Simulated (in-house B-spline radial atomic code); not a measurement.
The astatine ion At³⁺: [Xe] 4f14 5d10 6s2 6p2

Computed with a radial B-spline atomic code at the basis-set limit: Dirac-Hartree-Fock, average of configuration, Fermi nucleus of rms radius 5.53912 fm.

Screening seen three ways: the hydrogenic charge with the same mean radius, Z_r = [3n² - l(l+1)]/(2<r>), the one with the same energy, Z_e = n√(-2ε), and Slater's rules. Values are occupation-weighted means over j. An effective charge above Z reflects the relativistic contraction of the inner shells.

```json
{"shell": "1s", "electrons": "2", "ε (eV)": "-96415", "<r> (bohr)": "0.01529", "Z_r": "98.11", "Z_e": "84.18", "Slater": "84.70"}
{"shell": "2s", "electrons": "2", "ε (eV)": "-17659", "<r> (bohr)": "0.06356", "Z_r": "94.40", "Z_e": "72.05", "Slater": "80.85"}
{"shell": "2p", "electrons": "6", "ε (eV)": "-15217", "<r> (bohr)": "0.0582", "Z_r": "85.91", "Z_e": "66.89", "Slater": "80.85"}
{"shell": "3s", "electrons": "2", "ε (eV)": "-4407", "<r> (bohr)": "0.1651", "Z_r": "81.79", "Z_e": "53.99", "Slater": "73.75"}
{"shell": "3p", "electrons": "6", "ε (eV)": "-3692.9", "<r> (bohr)": "0.1671", "Z_r": "74.81", "Z_e": "49.43", "Slater": "73.75"}
{"shell": "3d", "electrons": "10", "ε (eV)": "-2908.7", "<r> (bohr)": "0.1529", "Z_r": "68.66", "Z_e": "43.86", "Slater": "63.85"}
{"shell": "4s", "electrons": "2", "ε (eV)": "-1102.5", "<r> (bohr)": "0.3629", "Z_r": "66.14", "Z_e": "36.01", "Slater": "57.25"}
{"shell": "4p", "electrons": "6", "ε (eV)": "-861.86", "<r> (bohr)": "0.3857", "Z_r": "59.63", "Z_e": "31.84", "Slater": "57.25"}
{"shell": "4d", "electrons": "10", "ε (eV)": "-567.02", "<r> (bohr)": "0.4053", "Z_r": "51.81", "Z_e": "25.82", "Slater": "45.85"}
{"shell": "4f", "electrons": "14", "ε (eV)": "-253.48", "<r> (bohr)": "0.4169", "Z_r": "43.18", "Z_e": "17.27", "Slater": "34.45"}
{"shell": "5s", "electrons": "2", "ε (eV)": "-243.02", "<r> (bohr)": "0.7962", "Z_r": "47.10", "Z_e": "21.13", "Slater": "27.35"}
{"shell": "5p", "electrons": "6", "ε (eV)": "-170.15", "<r> (bohr)": "0.8964", "Z_r": "40.72", "Z_e": "17.68", "Slater": "27.35"}
{"shell": "5d", "electrons": "10", "ε (eV)": "-79.639", "<r> (bohr)": "1.11", "Z_r": "31.09", "Z_e": "12.10", "Slater": "13.85"}
{"shell": "6s", "electrons": "2", "ε (eV)": "-51.889", "<r> (bohr)": "1.882", "Z_r": "28.69", "Z_e": "11.72", "Slater": "8.65"}
{"shell": "6p", "electrons": "2", "ε (eV)": "-36.972", "<r> (bohr)": "2.268", "Z_r": "23.37", "Z_e": "9.89", "Slater": "8.65"}
```

The least bound orbital is 6p3/2 at -35.56 eV, and it is also the most diffuse (<r> = 2.336 bohr).

Spin-orbit splittings of the orbital energies (j = l + 1/2 above j = l - 1/2 when positive): 2p 2604 eV, 3p 594 eV, 3d 123.8 eV, 4p 150.3 eV, 4d 28.3 eV, 4f 6.68 eV, 5p 30.61 eV, 5d 4.162 eV, 6p 4.23 eV.

For the 1s electron the small component carries 10.6 % of the norm, the zero-frequency Breit interaction raises the level by 388.3 eV, self-energy by 255.9 eV, and vacuum polarisation lowers it by 57.18 eV.

The density falls to 0.001 bohr⁻³ at 3.791 bohr; Σ<r²> = 46.997 bohr² gives, by the non-relativistic formula and without the paramagnetism of open shells, a Langevin diamagnetic susceptibility of -37.22×10⁻⁶ cm³/mol.

Run time: a run of the calculation behind this needed 1.9 s of wall time on one thread (processor not recorded).
